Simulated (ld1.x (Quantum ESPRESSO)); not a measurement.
Am (Z = 95), ultrasoft: configuration errors across variants

ld1.x (Quantum ESPRESSO) 7.5 input, shortened:

```
&input
   title='Am', zed=95., rel=1, dft='PBESOL', iswitch=3,
   config='[Rn] 5f7 6d1 7s1 7p0'
 /
 &inputp
   pseudotype=3, tm=.true., lloc=-2, rcloc=2.90,
   nlcc=.true., rcore=1.65,
   which_augfun='PSQ', rmatch_augfun=1.05
 /
8
6S  1  0   2.00   0.00  2.10  2.40  0.0
7S  2  0   1.00   0.00  2.10  2.40  0.0
6P  2  1   6.00   0.00  2.95  3.40  0.0
7P  3  1   0.00   0.00  2.95  3.40  0.0
6D  3  2   1.00   0.00  3.70  4.65  0.0
6D  3  2   0.00   0.50  3.70  4.65  0.0
5F  4  3   7.00   0.00  1.45  1.85  0.0
5F  4  3   0.00   0.25  1.45  1.85  0.0
 &test
   configts(1)='5f7 6s2 6p6 6d1 7s1 7p0'
 /
```

All-electron excitation energies from the reference (eV): (1) 5f7 6s2 6p6 6d0 7s2 7p0 -2.730; (2) 5f7 6s2 6p6 6d0 7s1 7p0 3.688; (3) 5f7 6s2 6p6 6d0 7s0 7p0 15.489.

The overlap operator is not positive definite (basis up to 400 Ry) in “local potential all-electron potential smoothed inside 1.74 bohr (lloc = -2)”, “local potential all-electron potential smoothed inside 2.28 bohr (lloc = -2)”, “local potential all-electron potential smoothed inside 2.72 bohr (lloc = -2)”. Such files are unfit for use, however small their errors in these radial tests.

1 further variants failed, have other tests or too few solved ones, and are left out.

Errors AE − PS in meV (a dash: test not solved or not reliable):

```tsv
change	(1)	(2)	(3)	bound ghosts
base	-12	-17	-23	none
local potential all-electron potential smoothed inside 1.74 bohr (lloc = -2)	-8.5	-15	-17	not determined (overlap not positive)
local potential all-electron potential smoothed inside 2.28 bohr (lloc = -2)	-11	-17	-32	not determined (overlap not positive)
local potential all-electron potential smoothed inside 2.72 bohr (lloc = -2)	-12	-17	-22	not determined (overlap not positive)
local potential all-electron potential smoothed inside 3.46 bohr (lloc = -2)	-12	-18	-25	none
local potential all-electron potential smoothed inside 3.72 bohr (lloc = -2)	–	–	–	none
local potential all-electron potential smoothed inside 4.84 bohr (lloc = -2)	–	–	–	none
```

**Question.** Give the same row for: local potential all-electron potential smoothed inside 4.30 bohr (lloc = -2).

**Answer.** –, –, –; bound ghosts: none.

Cost: 8 timed runs behind this took 1.6 to 3.5 s of wall time each (median 2.2 s), on one thread (processor not recorded).
